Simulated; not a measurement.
Input (HF/cc-pVQZ):

Input:
```yaml
crystal:
  periodic: [false, false, false]
  atoms:
    - {symbol: Ge, position_ang: [-0.01104719, -0.02428911, 0.76784213]}
    - {symbol: Br, position_ang: [1.09411213, -1.62548576, -0.38711500]}
    - {symbol: Br, position_ang: [-1.08401184, 1.64769295, -0.31491209]}
basis:
  gaussian:
    orbitals: cc-pVQZ
hamiltonian:
  xc: hf
total_charge: 1
magnetization: {spin_polarized: true, initial_magnetization: 1}
```

End of the output:

```
integrals: 0.17 GiB planned
1689 factors; their error is unknown
mean field: 1.58 GiB planned
mean field evaluation 1: about -196463.5619 eV, gradient 1.7e1 eV
mean field evaluation 2: about -196464.9171 eV, gradient 1.3e1 eV
mean field evaluation 4: about -196465.6352 eV, gradient 1.1e0 eV
mean field evaluation 8: about -196465.6679 eV, gradient 8.9e-2 eV
mean field evaluation 16: about -196469.2525 eV, gradient 1.4e-5 eV
mean field -196469.25250219 eV, -7220.1118578131 hartree, gradient 1.4e-5 eV, S^2 0.780911; 0 other end points of the search recorded, 0 dependent functions left out
reference -196469.25250219 eV, -7220.1118578131 hartree; 51, 50 occupied and 153, 154 virtual orbitals, 1689 factors
Total energy: -196469.25250219 eV, -7220.1118578131 hartree
```
